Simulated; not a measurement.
C3H8BF, singlet: at a first-order saddle point.

in.yaml

```yaml
crystal:
  periodic: [false, false, false]
  atoms:
    - {symbol: B, position_ang: [-0.859842, 0.608401, 0.423407]}
    - {symbol: C, position_ang: [0.733059, -0.135437, 0.206402]}
    - {symbol: C, position_ang: [0.748114, -1.620714, -0.104268]}
    - {symbol: C, position_ang: [-1.091301, 1.852420, -0.254430]}
    - {symbol: H, position_ang: [-0.234615, 0.350911, -0.671454]}
    - {symbol: F, position_ang: [-1.648969, -0.232450, 1.115740]}
    - {symbol: H, position_ang: [1.484547, 0.428734, -0.351781]}
    - {symbol: H, position_ang: [0.957931, 0.043639, 1.263897]}
    - {symbol: H, position_ang: [1.716206, -2.058504, 0.145623]}
    - {symbol: H, position_ang: [0.559422, -1.810703, -1.163669]}
    - {symbol: H, position_ang: [-0.017347, -2.142748, 0.471020]}
    - {symbol: H, position_ang: [-0.290969, 2.366709, -0.776729]}
    - {symbol: H, position_ang: [-2.056035, 2.349543, -0.303658]}
basis:
  gaussian: {orbitals: def2-TZVPP}
hamiltonian: {xc: r2scan, dispersion: d4}
```

Run by:

```bash
dft run in.yaml --threads 8 --pin off --events-out ev --progress --plain --max-ram 19148MiB
```

Output of the program:

```
Functional definition: r2SCAN
  name "r2SCAN"
  cite "Furness, Kaplan, Ning, Perdew & Sun, J. Phys. Chem. Lett. 11, 8208 (2020) doi:10.1021/acs.jpclett.0c02405"
  cite "Furness, Kaplan, Ning, Perdew & Sun, J. Phys. Chem. Lett. 11, 9248 (2020) doi:10.1021/acs.jpclett.0c03077"
  parent r2scan
  parameter k0 = 0.174
  parameter k1 = 0.065
  parameter a1 = 4.9479
  exchange = r2scan_x(k0 = k0, k1 = k1, a1 = a1)
  correlation = r2scan_c
1337 factors; their error is unknown
mean field evaluation 1: about -6618.9102 eV, gradient 7.8e1 eV
mean field evaluation 2: about -6609.1868 eV, gradient 9.2e1 eV
mean field evaluation 4: about -6632.4881 eV, gradient 1.2e1 eV
mean field evaluation 8: about -6632.8827 eV, gradient 2.5e-1 eV
mean field evaluation 16: about -6632.8498 eV, gradient 1.1e-3 eV
mean field -6632.84975162 eV, -243.7527324651 hartree, gradient 4.3e-5 eV, S^2 0.000000; 0 other end points of the search recorded, 0 dependent functions left out
reference -6632.84976448 eV, -243.7527329375 hartree; 20, 20 occupied and 247, 247 virtual orbitals, 1337 factors
Total energy: -6632.90483632 eV, -243.7547567904 hartree
```

Hardware: 8 CPU threads of an Intel Xeon Platinum 8488C, shared host. Wall time about 2 s.
